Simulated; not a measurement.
Reactions of H4OSiZn (`[OH][Zn][SiH3]`).

Calculated with an electronic-structure code (gas phase, PBE0-D4/def2-TZVP geometries, no zero-point term in ΔE). CCSD(T)/CBS adds triple-zeta CCSD(T) − MP2 to the extrapolated MP2 energy (def2 sets, frozen cores). This one scheme is used for every species, atoms too. No spin–orbit coupling; open shells (•) take unrestricted orbitals. Spin–orbit coupling would lower the free atoms: a little for O, Si. For Ga outer-core shells are correlated without core-valence functions, so the limit isn't a true one: a few kJ/mol of doubt a bond, and 10 to 20 or more in all where bonds break to atoms. Scalar relativity is left out up to krypton. One conformer a species, not always the lowest.

(1) Order these by ΔE at CCSD(T)/CBS, lowest first. (Estimate.)
A. `[OH][Zn][SiH3]` + CH₃NH₂ → `N[CH2][Zn][SiH3]` + H₂O
B. `[OH][Zn][SiH3]` → `[SiH3][O][ZnH]`
C. `[OH][Zn][SiH3]` + `CCl` → `[OH][Zn][CH2]Cl` + SiH₄
D. `[OH][Zn][SiH3]` + BH₃ → `[BH2][Zn][OH]` + SiH₄
E. `[OH][Zn][SiH3]` → 4 H• + O• + Si• + Zn (atom)
F. `[OH][Zn][SiH3]` + `NC1CC1` → `[SiH3]C1CC1` + `[NH2][Zn][OH]`
G. `[OH][Zn][SiH3]` + HCl → `[SiH3][Zn][Cl]` + H₂O
H. `[OH][Zn][SiH3]` + `[NH2][GaH][SiH2]C=O` → `O=C[SiH2][Zn][OH]` + `[NH2][GaH][SiH3]`

Largest T1 diagnostic: 0.017, for Zn (atom).

Answers

(1) G (-100.8 kJ/mol), B (-80.4 kJ/mol), F (-44.9 kJ/mol), H (-3.1 kJ/mol), D (+39.5 kJ/mol), C (+50.6 kJ/mol), A (+97.7 kJ/mol), E (+1905.0 kJ/mol).

Wall-clock times of runs on species here (2 to 12 atoms): PBE0-D4/def2-TZVP relaxation (18 runs), 0.65 s to 4.5 min each; PBE0-D4/def2-TZVP vibrational analysis (16 runs), 0.8 s to 3.2 min each. They ran on 2 to 4 threads of various AMD EPYC, Arm Neoverse and Intel Xeon processors (where recorded). Some hosts were shared, so the times are rough. The program was a development build.
